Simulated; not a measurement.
Pt V, 74 electrons, occupied as [Xe] 4f14 5d6.

Method: Dirac Kohn-Sham, PBE, spin-unpolarised, spherical densities, finite nucleus; open shells fill j = l - 1/2 first; Fermi nuclear charge, rms radius 5.427 fm; computed with a radial shooting solver on a logarithmic mesh with Libxc functionals.

Energy parts (Ry):
total: -36878.1024
kinetic: 42168.1917
electron-nucleus: -92430.1619
Hartree: 14094.8477
exchange-correlation: -710.9800

Orbitals (lengths in bohr, moments of r in powers of bohr; <r^-3> diverges for s and p1/2; r(max) is where P^2 peaks):
orbital  occ.  eigenvalue (Ry)   r(max)  <r^-3>
1s1/2       2        -5756.661  0.01062       -
2s1/2       2        -1013.678  0.06144       -
2p1/2       2        -971.9819  0.04532       -
2p3/2       4        -844.9141  0.05259   19610
3s1/2       2        -240.9557   0.1729       -
3p1/2       2        -222.1756   0.1614       -
3p3/2       4        -194.2425   0.1762    4536
3d3/2       4        -162.8710   0.1374   790.6
3d5/2       6        -156.8497   0.1415   659.2
4s1/2       2        -54.71302   0.3904       -
4p1/2       2        -46.73251   0.3888       -
4p3/2       4        -40.07989   0.4194    1083
4d3/2       4        -26.98543   0.4130   168.5
4d5/2       6        -25.74798   0.4225   137.3
5s1/2       2        -11.15765   0.8689       -
4f5/2       6         -9.02088   0.3827   27.99
4f7/2       8         -8.76656   0.3873   26.62
5p1/2       2         -8.58694   0.9192       -
5p3/2       4         -7.45442   0.9974   182.1
5d3/2       4         -3.93369    1.192   18.18
5d5/2       2         -3.80306    1.224   14.60
6s1/2       0         -3.17920    2.037       -
6p1/2       0         -2.54122    2.301       -
6p3/2       0         -2.35697    2.483   30.48
5f5/2       0         -1.33069    2.681  0.4965

The highest occupied level is 5d5/2 at -51.743 eV. The electron density at the nucleus is 1.974e+06 e/bohr^3. Summed over all electrons, <r^2> = 33.40 bohr^2, which gives a Langevin (diamagnetic) susceptibility term of -26.5 x 10^-6 cm^3/mol. The density falls to 0.001 e/bohr^3 at r = 3.14 bohr.

Time and hardware: the run behind this took 0.21 s of wall time on one thread (processor not recorded).
